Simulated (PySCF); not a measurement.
CHF2, SMILES F[CH]F (connectivity only; charge and spin as stated), charge +1, multiplicity 1. Atoms are numbered in the order given.

```xyz
4

F      0.0000    -1.0575     0.2216
C      0.0000     0.0000    -0.4131
F      0.0000     1.0575     0.2216
H      0.0000     0.0000    -1.5100
```
Charge +1, spin multiplicity 1.

Coordinates come from a B3LYP-D3(BJ)/def2-TZVP optimisation. The spin state was assumed, not searched. The isomer is the one that the SMILES or the coordinates give; other isomers of the formula were not compared.

Calculation: ωB97X/def2-TZVPD in PySCF.

Mulliken values depend strongly on the basis, most of all with diffuse functions as here. Atomic charges (e):

```tsv
atom	IAO	meta-Löwdin	Mulliken
F1	-0.04	___	0.02
C2	0.80	___	0.56
F3	-0.04	___	0.02
H4	0.28	___	0.40
```

Problem. Complete the blanks. (An estimate is asked for; the answer gives what the named calculation found.)

Solution. 
- F1, meta-Löwdin: -0.01
- C2, meta-Löwdin: 0.79
- F3, meta-Löwdin: -0.01
- H4, meta-Löwdin: 0.23
